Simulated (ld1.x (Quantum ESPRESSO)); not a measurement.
# Scattering properties, PAW potential for technetium (Tc)

technetium (Tc), PAW, made with ld1.x (Quantum ESPRESSO) 7.5 (revPBE, scalar-relativistic). Core [Kr], reference 4d6 5s1 5p0. Waves: 5s (bound): rcut 2.10, rcutus 2.60 bohr; 5s channel at 1.6 Ry: rcut 2.10, rcutus 2.60 bohr; 5p (bound, empty): rcut 2.55, rcutus 3.00 bohr; 5p channel at 2.8 Ry: rcut 2.55, rcutus 3.00 bohr; 4d (bound): rcut 1.70, rcutus 2.15 bohr; 4d channel at 1.4 Ry: rcut 1.70, rcutus 2.15 bohr. Local part: all-electron potential smoothed inside 2.60 bohr (lloc = -1). Core correction: a·sin(br)/r model core, default radius (ld1.x builds one for every PAW set, though the input has nlcc=.false.). Augmentation charge: BESSEL, radius 1.70 bohr.

The phase is arctan(r·u′/u) with u = r·R(r), unwrapped; energies in Ry, scanned from -2 to 5 Ry. A pole is an energy at which the radial function vanishes at the test radius. The pseudo phase is shifted by a multiple of π to meet the all-electron one at the reference energy, and phase errors are pseudo minus all-electron; the curves can meet again beyond the range given. Levels narrower than the energy grid can be missing from the lists of poles.

For each channel, where are the poles, and over which energies does the pseudopotential scatter like the atom?

| channel | radius (bohr) | reference energy (Ry) | poles, all-electron | poles, pseudo | unbroken range about the reference energy with phases within 0.05 rad | phase error 1 Ry above the reference energy (rad) |
| --- | --- | --- | --- | --- | --- | --- |
| s | 3.26 | -0.30 | 0.84 | 0.84, 3.25 | below 2.8 | -0.000 |
| p | 3.26 | -0.07 | 1.70 | 1.70 | below 3.8 | -0.002 |
| d | 3.26 | -0.32 | -0.17, 3.39 | -0.17, 3.39 | the whole range | +0.000 |

Phases in the d channel:

```csv
E (Ry),all-electron,pseudo
-2.00,1.354,1.354
-1.76,1.339,1.339
-1.52,1.319,1.319
-1.28,1.292,1.292
-1.04,1.252,1.252
-0.80,1.175,1.175
-0.56,0.927,0.927
-0.32,-1.122,-1.122
-0.08,-1.657,-1.657
0.16,-1.786,-1.786
0.40,-1.879,-1.879
0.64,-1.987,-1.987
0.88,-2.154,-2.154
1.12,-2.482,-2.481
1.36,-3.156,-3.156
1.60,-3.881,-3.881
1.84,-4.246,-4.246
2.08,-4.422,-4.421
2.32,-4.521,-4.521
2.56,-4.587,-4.586
2.80,-4.633,-4.633
3.04,-4.670,-4.670
3.28,-4.700,-4.700
3.52,-4.727,-4.726
3.76,-4.752,-4.751
4.00,-4.777,-4.776
4.24,-4.803,-4.802
4.48,-4.832,-4.831
4.72,-4.867,-4.865
4.96,-4.912,-4.910
```

Time and hardware: the calculation behind this took 2.5 s of wall time on one thread (processor not recorded).
